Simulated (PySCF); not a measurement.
A PySCF script (with the pyscf-properties extension) for the NMR shieldings of SMILES CC(C[AsH]B)(C)C, C₅H₁₄AsB, on a GFN2-xTB geometry:

```python
import basis_set_exchange as bse
import numpy as np
from pyscf import gto, dft
from pyscf.prop import nmr

atoms = """
B     3.359522   -0.938359   -0.887948
As    2.110176    0.507597   -0.410708
C     0.454306   -0.595939   -0.189735
C    -0.790946    0.144342    0.305937
C    -0.539966    0.710237    1.702870
C    -1.960529   -0.845240    0.365453
C    -1.141049    1.284894   -0.648606
H     3.319838   -1.972274   -0.333754
H     4.244328   -0.759515   -1.635005
H     1.852252    0.961053   -1.822724
H     0.233246   -1.086701   -1.142433
H     0.707542   -1.383301    0.527616
H     0.310320    1.394702    1.679834
H    -1.411860    1.253914    2.059066
H    -0.322489   -0.091082    2.406545
H    -1.729454   -1.673525    1.032668
H    -2.858056   -0.351656    0.732300
H    -2.173664   -1.250283   -0.621996
H    -0.328990    2.014126   -0.667600
H    -1.292147    0.905881   -1.658109
H    -2.051300    1.788072   -0.330035
"""
names = dict.fromkeys(["B", "As", "C", "H"], "pcSseg-1")
basis = {el: gto.basis.parse(bse.get_basis(n, elements=[el], fmt="nwchem")) for el, n in names.items()}
mol = gto.M(atom=atoms, basis=basis, charge=0, verbose=0)
mf = dft.RKS(mol, xc="PBE0")
mf.grids.level = 2
mf.grids.alignment = dft.numint.BLKSIZE   # the property module wants whole blocks of grid points
mf.conv_tol = 1e-9
mf.kernel()

calc = nmr.RKS(mf)   # GIAO
C = mf.mo_coeff
Co = C[:, mf.mo_occ > 0]
resp = mf.gen_response(singlet=True, hermi=2)
def vind(x):   # induced exchange potential for any number of trial vectors
    d = np.einsum("pi,xij,qj->xpq", C, 2 * x.reshape(-1, C.shape[1], Co.shape[1]), Co, optimize=True)
    return np.einsum("xpq,pi,qj->xij", resp(d - d.transpose(0, 2, 1)), C, Co, optimize=True).ravel()
mo1, _ = nmr.rhf.solve_mo1(calc, with_cphf=vind)
sigma = calc.kernel(mo1)
for i, s in enumerate(sigma):   # ppm
    print("%2d %-2s %9.2f" % (i, mol.atom_pure_symbol(i), np.trace(s) / 3))
```

Q: What are the results?

A: 
```
 0 B      -7.18
 1 As   1565.52
 2 C     145.03
 3 C     154.19
 4 C     156.41
 5 C     152.58
 6 C     155.27
 7 H      21.74
 8 H      21.66
 9 H      27.59
10 H      29.22
11 H      29.78
12 H      29.76
13 H      30.77
14 H      30.86
15 H      30.63
16 H      30.52
17 H      30.74
18 H      30.48
19 H      31.00
20 H      30.81
```

These numbers come from an equivalent density-fitted implementation of the same equations, which agrees with the script to about 0.01 ppm for H and up to a few tenths of a ppm for heavy atoms, so last digits may differ.

Relativistic effects, spin–orbit coupling among them, are left out; they matter for As and for the light atoms bonded to it.

Size and cost of the density-fitted run: 213 basis functions, 84 s wall time on 1 thread of an Arm Neoverse N1, shared host; peak memory 1 GiB.
